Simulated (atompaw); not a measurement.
## Pseudopotential generation for fluorine (F): PAW (atompaw), PBEsol, scalar-relativistic.

atompaw 4.2.0.5 was run on this input:

```
F 9
GGA-PBESOL scalarrelativistic loggrid 1500 logderivrange -4 5 226
2 2 0 0 0 0
2 1 5
0 0 0
c
v
v
1
1.20 1.00 1.10 0.95
y
-0.6
n
y
3.95
n
custom rrkj gramschmidtortho besselshape
2 0 ultrasoft
1.20
0.50
1.20
1.20
PWSCFOUT
UPFDX 0.0125d0 UPFXMIN -7.d0 UPFZMESH 9.d0
END
```

Command:

```bash
atompaw < F.input > F.log
```

The program printed (summary file):

```
[... start of the log left out ...]
   2  1      5.0000000E+00 -8.1229650E-01

 Total energy
   Total                    :     -198.89592577394521
   Valence                  :      -58.46774634761883

 PAW parameters:
       lmax =            1
         rc =    1.2050833780413361
        irc =          951
   rc_shape =    1.0030329990750448
    rc_vloc =    1.0994299674367758
    rc_core =   0.95075059672478412
   Vloc: Non norm-conserving form with l= 2;e=   0.0000E+00
   Projector type: RRKJ pseudization + Gram-Schmidt ortho.
   Bessel compensation charge shape zeroed at   1.0030E+00

 Number of basis functions     4
 No.   n  nodes  l      Energy         Cp coeff         Occ
  1    2    1    0   -0.2184421E+01  0.1000000E+01  0.2000000E+01
  2  999    2    0   -0.6000000E+00  0.1005155E+01  0.0000000E+00
  3    2    0    1   -0.8122965E+00  0.1000000E+01  0.5000000E+01
  4  999    1    1    0.3950000E+01  0.5690723E+00  0.0000000E+00

 Eigenvalues of overlap operator (in the basis of projectors):
    1       -2.19259389E-01
    2        4.97349428E-01
    3        1.30796864E+00
    4        3.69315303E+00

The overlap operator has at least one negative eigenvalue!
It might be not positive definite...
Program is stopping.
This probably means that your projectors are too similar
or that your PAW basis is incomplete.
Advice: try to change your input parameters (f.i. : reference energies).
```

The run stopped because the overlap operator built from these waves and projectors is not positive definite.

The run took about 1.9 s on one core of a shared server CPU.
